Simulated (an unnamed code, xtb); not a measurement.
One start relaxed at several levels (xtb for GFN2-xTB, else the unnamed code in def2-TZVP; the unnamed code runs restricted): Ge(Me)4 (intended: SMILES [CH3][Ge]([CH3])([CH3])[CH3]), positions of Ge2 and C3 exchanged.

```xyz
17

C      0.5039    -1.4246    -1.2882
Ge    -1.9724    -0.0061     0.2612
C     -0.0001     0.0025    -0.0007
C      0.8967    -0.3341     1.7429
C      0.5732     1.7660    -0.7153
H      0.1941    -2.4008    -0.9237
H      1.5808    -1.4454    -1.4388
H      0.0300    -1.2567    -2.2513
H     -2.3115     0.9393     0.6799
H     -2.2668    -0.8018     0.9425
H     -2.4877    -0.1606    -0.6851
H      0.6085    -1.3048     2.1372
H      1.9760    -0.3217     1.6290
H      0.6241     0.4228     2.4729
H      1.6371     1.7673    -0.9309
H      0.0433     2.0014    -1.6334
H      0.3708     2.5573     0.0019
```
Charge 0, spin multiplicity 1.

Bonds are judged by distance (1.2 times the sum of covalent radii, 1.32 for bridging hydrogen, 1.5 where pieces are held stiffly; atoms across a flat four-ring of two O, N, S or halogen bridges, and doubly bridged s-block atoms, are not joined).

```csv
level,first stationary point,lowering from it (kcal/mol),final structure,point group,C–C bonds (Å),C–Ge bonds (Å),C–H bonds (Å),lowest mode (cm⁻¹),"rough cost (core-s, shared machine)"
GFN2-xTB,minimum,0.0,C[C](C)(C)[GeH3],C3v,1.525,2.005,1.090,102,-
PBE,minimum,0.0,C[C](C)(C)[GeH3],C3v,1.535,2.002,1.101 to 1.105,117,900
PBE0,minimum,0.0,C[C](C)(C)[GeH3],C3v,1.525,[?],[?],[?],2000
```

### Question
Estimate the withheld PBE0 entries.

### Answer

- PBE0, C–Ge bonds (Å): 1.982
- PBE0, C–H bonds (Å): 1.094 to 1.097
- PBE0, lowest mode (cm⁻¹): 122

The multiplicity was held at 1; other spin states were not compared, and one may lie lower.
GFN2-xTB: The intended structure (SMILES [CH3][Ge]([CH3])([CH3])[CH3]) lies 9.27 kcal/mol higher at this level.
PBE, PBE0: Another start of this set ends 24.0 kcal/mol lower at this level (the intended structure, SMILES [CH3][Ge]([CH3])([CH3])[CH3]; Td).
